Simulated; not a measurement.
An input meant for C₁₂H₁₀O₂S⁺, that is diphenyl sulfone with one electron fewer (charge 1, doublet).

```yaml
crystal:
  periodic: [false, false, false]
  atoms:
    - {symbol: O, position_ang: [-0.061351, -2.095675, 1.835180]}
    - {symbol: S, position_ang: [-0.038707, -1.711848, 0.416383]}
    - {symbol: O, position_ang: [-0.047262, -2.704736, -0.667557]}
    - {symbol: C, position_ang: [-1.432148, -0.609338, 0.140105]}
    - {symbol: C, position_ang: [-1.974889, -0.511545, -1.143641]}
    - {symbol: C, position_ang: [-3.062607, 0.340482, -1.349672]}
    - {symbol: C, position_ang: [-3.594437, 1.070013, -0.280722]}
    - {symbol: C, position_ang: [-3.049736, 0.946331, 1.002277]}
    - {symbol: C, position_ang: [-1.962401, 0.097637, 1.222499]}
    - {symbol: C, position_ang: [1.403282, -0.666125, 0.170131]}
    - {symbol: C, position_ang: [1.962839, -0.012958, 1.271228]}
    - {symbol: C, position_ang: [3.088074, 0.791177, 1.074410]}
    - {symbol: C, position_ang: [3.639520, 0.924988, -0.204544]}
    - {symbol: C, position_ang: [3.076980, 0.249166, -1.293073]}
    - {symbol: C, position_ang: [1.952133, -0.558557, -1.110392]}
    - {symbol: H, position_ang: [-1.555166, -1.112691, -1.954560]}
    - {symbol: H, position_ang: [-3.502924, 0.428465, -2.346908]}
    - {symbol: H, position_ang: [-4.447671, 1.733902, -0.447060]}
    - {symbol: H, position_ang: [-3.479970, 1.506405, 1.837321]}
    - {symbol: H, position_ang: [-1.533819, -0.037720, 2.219070]}
    - {symbol: H, position_ang: [1.526126, -0.155952, 2.263181]}
    - {symbol: H, position_ang: [3.541917, 1.308468, 1.924432]}
    - {symbol: H, position_ang: [4.522133, 1.553861, -0.352659]}
    - {symbol: H, position_ang: [3.522211, 0.344220, -2.287466]}
    - {symbol: H, position_ang: [1.507875, -1.117949, -1.937961]}
basis:
  gaussian: {orbitals: 6-31G}
total_charge: 1
magnetization: {spin_polarized: true, initial_magnetization: 1}
hamiltonian: {xc: {name: HF}}
correlation: {method: mp2, frozen_orbitals: {O: 0}}
output: {forces: true}
```

```sh
$ dft run in.yaml --threads 4 --pin off --events-out ev --progress --plain --max-ram 6963MiB
```

Output, abridged:

```
Functional definition: HF
Error: "frozen_orbitals" has no count for S
```

**Question.** What is wrong with this run?

**Answer.** Frozen orbitals are typed for one element alone, and the program wants a count for each (the count typed has to fit that element's core, too). The program refused the input.

Cost: the calculation behind this (25 atoms in its input) lasted 0.05 s of wall time on 4 threads of Arm Neoverse V1. The host was shared with other jobs. The program was a development build.
